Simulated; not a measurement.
Total energies of TaCpOCl2 (C5H5Cl2OTa) from the program at PBE-D4/def2-TZVP, gas phase (1 Eh = 27.2114 eV = 2625.5 kJ/mol). The reference geometry is relaxed at PBE-D4/def2-SVP.

| state | geometry | energy (Eh) |
| --- | --- | --- |
| charge 0 singlet | reference | -1245.90206 |
| charge 1 doublet | reference | -1245.56479 |
| free Ta atom (quartet) | – | -56.85725 |
| free C atom (triplet) | – | -37.79597 |
| free H atom (doublet) | – | -0.49962 |
| free O atom (triplet) | – | -75.00967 |
| free Cl atom (doublet) | – | -459.95840 |

In the def2 sets Ta takes a core potential; there is no spin–orbit coupling.

Problem. Work out the vertical ionisation energy to the doublet.

Solution. E(charge 1 doublet) − E(charge 0 singlet) = -1245.56479 − (-1245.90206) = 0.33727 Eh = 9.18 eV. For comparison, −ε of the highest occupied level is 6.65 eV at this level, 2.53 eV less.

Problem. What is the binding energy per atom against free atoms?

Solution. Atoms: 1 × (-56.85725) + 5 × (-37.79597) + 5 × (-0.49962) + 1 × (-75.00967) + 2 × (-459.95840) = -1243.26167 Eh. Binding: -1243.26167 − (-1245.90206) = 2.64039 Eh = 71.85 eV, or 5.13 eV for each of 14 atoms (no zero-point energy, no counterpoise term).

Of two timed runs behind this (PBE-D4/def2-TZVP single point; inputs of 14 atoms), the shorter needed 7 s of wall time and the longer 17 s, on 4 threads of Arm Neoverse V1. Launch command: `dft run in.yaml --threads 4 --pin off --events-out ev --progress --plain --max-ram 4787MiB`. The hosts were shared, and the program was a development build.
